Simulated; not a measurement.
Values are calculated unless marked as measured or tabulated.
Coulomb parameter of the 3d shell of the vanadium ion V3+ in the model configuration [Ar] 3d0.5 4s1.5, as a second difference U = [E(n + 0.5) + E(n - 0.5) - 2 E(n)] / (0.5)^2 with all orbitals relaxed. "Bare": the charge of the atom changes with n. "Screened": the 4s shell takes up the change at fixed total charge, which measures U(3d,3d) + U(4s,4s) - 2 U(3d,4s). Code: a radial shooting solver on a logarithmic mesh with Libxc functionals. Model: scalar-relativistic Kohn-Sham, PBE, spin-unpolarised, spherical densities, finite nucleus; Fermi nuclear charge, rms radius 3.6002 fm. Estimate both.

Answer. U(bare) = 18.664 eV, U(screened by 4s) = 4.695 eV, against the Slater integral F0(3d,3d) = 23.165 eV with frozen orbitals.

Run times: 5 timed runs behind this needed 0.09 to 0.1 s of wall time each (median 0.09 s), on one thread (processor not recorded).
